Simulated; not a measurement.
Task: Db I, 105 electrons, occupied as [Rn] 5f14 6d3 7s2. Method: scalar-relativistic Kohn-Sham, PBE, spin-unpolarised, spherical densities, point nucleus; hard spherical wall at 15 bohr; computed with a radial shooting solver on a logarithmic mesh with Libxc functionals. Some entries of the table are withheld. Estimate them.

orbital,occ.,eigenvalue (hartree),r(max) (bohr)
1s,2,-5967.243,0.006166
2s,2,-1177.707,0.03864
2p,6,-918.6885,0.03476
3s,2,(1),(2)
3p,6,-239.7077,0.1176
3d,10,(3),0.09690
4s,2,-84.85862,(4)
4p,6,-62.27172,0.2703
4d,10,-44.19741,0.2728
4f,14,-26.52351,0.2316
5s,2,-20.34497,0.4951
5p,6,-13.00517,0.5605
5d,10,-6.65658,(5)
6s,2,-3.10026,1.019
6p,6,-1.35422,1.249
5f,14,(6),0.7218
7s,2,-0.23580,2.631
6d,3,-0.10671,1.833
7p,0,-0.04345,4.102
7d,0,0.04598,8.946
6f,0,0.08337,9.872

Result: 
(1) 3s eigenvalue (hartree): -309.4427
(2) 3s r(max) (bohr): 0.1108
(3) 3d eigenvalue (hartree): -192.2876
(4) 4s r(max) (bohr): 0.2457
(5) 5d r(max) (bohr): 0.6210
(6) 5f eigenvalue (hartree): -0.86080

The calculation behind this took 0.25 s of wall time on one thread (processor not recorded).
